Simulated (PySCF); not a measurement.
C3H7O (SMILES [CH2]OCC), doublet, at a GFN2-xTB geometry.

Input for PySCF:
```python
from pyscf import gto, scf, mp

mol = gto.Mole()
mol.atom = '''
    C     1.476361    0.466901    0.436562
    O     0.679123    0.162342   -0.623213
    C    -0.432809   -0.654260   -0.344227
    C    -1.535893    0.105149    0.390271
    H     2.335845    1.048988    0.169802
    H     1.504872   -0.204834    1.278488
    H    -0.120268   -1.523880    0.251816
    H    -0.793488   -1.000427   -1.316698
    H    -1.861638    0.954622   -0.204428
    H    -1.161662    0.471863    1.343366
    H    -2.382598   -0.551801    0.567726
'''
mol.basis = '6-31g**'
mol.charge = 0
mol.spin = 1
mol.verbose = 5
mol.build()

mf = scf.UHF(mol)
mf.kernel()

pt = mp.MP2(mf, frozen=4)
pt.kernel()
print('E(MP2) = %.10f' % pt.e_tot)
```

### Question
What is the computed total energy (MP2/6-31G** (PySCF))?

### Answer
-193.0719 Eh

### Question
Predict the SCF-reference Mulliken (on the basis functions themselves) charges in atom order from MP2/6-31G**.

### Answer
C1 0.04, O2 -0.61, C3 0.12, C4 -0.35, H5 0.12, H6 0.10, H7 0.10, H8 0.12, H9 0.13, H10 0.12, H11 0.11

### Question
Estimate the SCF-reference <S^2> that MP2/6-31G** returns for this input.

### Answer
0.760

### Question
What MP2 correlation energy does MP2/6-31G** give?

### Answer
-0.5856 Eh

### Question
Give the number of basis functions at the level MP2/6-31G**.

### Answer
91

### Question
Predict the SCF-reference dipole moment from MP2/6-31G**.

### Answer
1.41 D

These values belong to the state on which the SCF converged, which isn't shown to be the lowest.
